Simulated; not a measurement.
The aim was a calculation of H$_{3}$As, charge -1, doublet, at the geometry of the source list (a state made from the parent by changing its charge; the spin is typed, not shown lowest) (a gas-phase anion, which may not be bound at this level) with B3LYP/def2-TZVP.

Here is a job for the program.
Input:
```yaml
crystal:
  periodic: [false, false, false]
  atoms:
    - {symbol: As, position_ang: [0.00400000, -0.00260000, 0.65880000]}
    - {symbol: H, position_ang: [-0.72090000, -0.97200000, -0.22550000]}
    - {symbol: H, position_ang: [-0.48990000, 1.11570000, -0.20830000]}
    - {symbol: H, position_ang: [1.20680000, -0.14110000, -0.22500000]}
basis:
  gaussian:
    orbitals: def2-TZVP
hamiltonian:
  xc: b3lyp
total_charge: -1.5
magnetization: {spin_polarized: true, initial_magnetization: 1}
```

What the program printed (banner, timings and long lists left out):

```
Error: invalid value for `total_charge`: a molecule in open space takes a whole number
```

Question: Diagnose this run.

Answer: The charge isn't a whole number. The program stops before any SCF cycle: `Error: invalid value for 'total_charge': a molecule in open space takes a whole number`. Mend: a whole number.
```diff
   xc: b3lyp
-total_charge: -1.5
+total_charge: -1
 magnetization: {spin_polarized: true, initial_magnetization: 1}
```
The mended run converges to -2237.61141 Eh.
